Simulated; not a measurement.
Reactions of C$_{2}$H$_{10}$B$_{2}$Si (`CBB(C)[SiH3]`).

Computed with an electronic-structure code on PBE0-D4/def2-TZVP structures; ΔE is electronic, products minus reactants. CBS: MP2 limit from def2 TZ/QZ plus the TZ coupled-cluster correction, frozen cores. This one scheme is used for every species. For Ge outer-core shells are correlated without core-valence functions, which leaves a few kJ/mol of doubt a bond. Scalar relativity is left out up to krypton. One conformer a species, not always the lowest.

(1) Order these by ΔE at CCSD(T)/CBS, lowest first. (Best estimate.)
A. `CBB(C)[SiH3]` + `O[Si]O[SiH3]` → `[SiH3]O[Si]O[SiH3]` + `CBBC`
B. `CBB(C)[SiH3]` + `[BH]1[O][GeH2]1` → `[SiH3][B]1[O][GeH2]1` + `CBBC`
C. `CBB(C)[SiH3]` + `C=N` → `C=NB(C)[SiH3]` + `BC`
D. `CBB(C)[SiH3]` + `F[SiH2]N[SiH3]` → `F[SiH2]N([SiH3])[SiH3]` + `CBBC`

Largest T1 diagnostic: 0.017, for `[BH]1[O][GeH2]1`.

Answers

(1) C (-120.5 kJ/mol), A (-101.2 kJ/mol), D (-60.6 kJ/mol), B (-7.2 kJ/mol).

Wall times of runs on species here: PBE0-D4/def2-TZVP vibrational analysis (8 runs), 11 s to 3.6 min each. They ran on 2 to 4 threads of various AMD EPYC, Arm Neoverse and Intel Xeon processors (where recorded), plus one NVIDIA H100 GPU for one of the runs. Some shared hosts and GPUs; development build.
